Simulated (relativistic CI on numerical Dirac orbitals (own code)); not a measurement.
Calculated at this level of theory: Dirac-Coulomb-Breit CI, separate exchange-only KLI orbitals for each configuration, QED by a radiative potential, unscaled Slater integrals (own radial code, finite nucleus).

CI space (outside the closed core [Ne]): 3s, 3p, 3d, 4s, 4p, 4d, 4f, 5s, 5p, 5d, 5f, 5g, 6s, 6p, 6d, 7s, 7p. Levels of other configurations are missing.

At this charge energies of transitions that change n are usually good to better than 1 %, and those within a shell (Δn = 0) to a few per cent.

Outline of the computed level scheme of Pa LXXXI. Lowest level of each configuration: 3s 2S_1/2 at 0.00 eV; 3p 2P°_1/2 at 224.86 eV; 3d 2D_3/2 at 1486.33 eV; 4s 2S_1/2 at 5438.83 eV; 4p 2P°_1/2 at 5530.83 eV; 4d 2D_3/2 at 6039.97 eV; 4f 2F°_5/2 at 6180.02 eV; 5s 2S_1/2 at 7844.18 eV; 5p 2P°_1/2 at 7890.01 eV.

Some strong electric-dipole decays among the lowest 15 levels: 4f 2F°_7/2 → 3d 2D_5/2 (6.1e+14 s⁻¹); 4f 2F°_5/2 → 3d 2D_3/2 (5.9e+14 s⁻¹); 4d 2D_5/2 → 3p 2P°_3/2 (3.0e+14 s⁻¹); 4d 2D_3/2 → 3p 2P°_1/2 (2.1e+14 s⁻¹); 4p 2P°_1/2 → 3s 2S_1/2 (1.8e+14 s⁻¹); 4s 2S_1/2 → 3p 2P°_3/2 (1.5e+14 s⁻¹); 5p 2P°_1/2 → 3s 2S_1/2 (9.6e+13 s⁻¹); 4p 2P°_3/2 → 3s 2S_1/2 (7.2e+13 s⁻¹).

The run behind this took 0.68 s of wall time on one thread (processor not recorded).
